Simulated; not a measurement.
BCl2Me (CH3BCl2), 7 atoms. Hardware: 4 threads of Arm Neoverse V2 on a shared host.

Correlated methods freeze 12 core orbitals.

Q: How many basis functions does each of these runs have, and roughly what does it cost? PBE0-D4/def2-TZVP, charge 0 singlet, energy, from earlier orbitals; BLYP-D4/def2-TZVP, charge 0 singlet, energy, from earlier orbitals; PBE-D4/def2-SVP, charge 0 singlet, energy, from earlier orbitals; ωB97M-V/def2-TZVP, charge 0 singlet, energy and forces, from earlier orbitals; PBE0-D4/def2-TZVP, charge 0 triplet at the geometry of the charge 0 singlet, energy; PBE0-D4/def2-SVP, charge -1 doublet at the geometry of the charge 0 singlet, energy with a search over starts; PBE-D4/def2-TZVP, charge 0 triplet at the geometry of the charge 0 singlet, energy, from earlier orbitals; CAM-B3LYP-D4/def2-TZVP, charge 0 singlet, energy, from earlier orbitals; PBE-D4/def2-TZVPD, charge -1 doublet at the geometry of the charge 0 singlet, energy, from earlier orbitals; HSE06-D4/def2-TZVP, charge 0 singlet, energy, from earlier orbitals; RPA@PBE/def2-TZVP, charge 0 singlet, energy, from earlier orbitals; PBE0-D4/def2-TZVPD, charge 0 singlet, energy, from earlier orbitals.

A: Other jobs shared the machine, so times can vary by a factor of up to 3. A dash marks memory too small to be measured apart from the calling script's.

```tsv
run	functions	fitting or Cholesky vectors	wall time	peak host memory (GiB)
PBE-D4/def2-SVP, charge 0 singlet, energy, from earlier orbitals	79	876	0.5 s	–
BLYP-D4/def2-TZVP, charge 0 singlet, energy, from earlier orbitals	154	993	0.91 s	–
PBE0-D4/def2-SVP, charge -1 doublet at the geometry of the charge 0 singlet, energy with a search over starts	79	767	1.1 s	–
PBE0-D4/def2-TZVP, charge 0 singlet, energy, from earlier orbitals	154	1017	1.2 s	–
HSE06-D4/def2-TZVP, charge 0 singlet, energy, from earlier orbitals	154	1017	1.4 s	–
CAM-B3LYP-D4/def2-TZVP, charge 0 singlet, energy, from earlier orbitals	154	1007	1.4 s	–
RPA@PBE/def2-TZVP, charge 0 singlet, energy, from earlier orbitals	154	973	1.7 s	–
PBE0-D4/def2-TZVPD, charge 0 singlet, energy, from earlier orbitals	193	1108	1.7 s	–
PBE-D4/def2-TZVP, charge 0 triplet at the geometry of the charge 0 singlet, energy, from earlier orbitals	154	993	3.2 s	–
PBE-D4/def2-TZVPD, charge -1 doublet at the geometry of the charge 0 singlet, energy, from earlier orbitals	193	1052	4.3 s	–
ωB97M-V/def2-TZVP, charge 0 singlet, energy and forces, from earlier orbitals	154	1007	4.3 s	–
PBE0-D4/def2-TZVP, charge 0 triplet at the geometry of the charge 0 singlet, energy	154	1017	6 s	0.6
```
